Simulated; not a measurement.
Results of a calculation; reference values are marked as such.
Question: The nobelium ion No+, [Rn] 5f14 7s1. Level of theory: non-relativistic Kohn-Sham, LDA (Slater exchange, Perdew-Wang correlation), spin-polarised, spherical densities, point nucleus (a radial shooting solver on a logarithmic mesh with Libxc functionals). Every spin shell is full or empty, so the densities are truly spherical. Functionals are evaluated on that one density, not self-consistently. Rank these exchange functionals by their error against the exact value of the orbitals, and give that value: LDA, PBEsol, WC, AM05, SOGGA, B86b, EV93, revTPSS, r2SCAN, MS2, Tao-Mo, MVS.

Answer: Exact: -511.515 hartree. From best to worst, with 100 (|E| - |E exact|)/|E exact| (equal figures are ties): B86b +0.02, MVS +0.05, r2SCAN -0.21, WC -0.51, EV93 -0.53, MS2 -0.64, Tao-Mo -0.78, revTPSS -0.84, PBEsol -1.58, SOGGA -1.59, AM05 -3.20, LDA -3.35.

Timing: the calculation behind this needed 0.73 s (wall time) on one thread (processor not recorded).
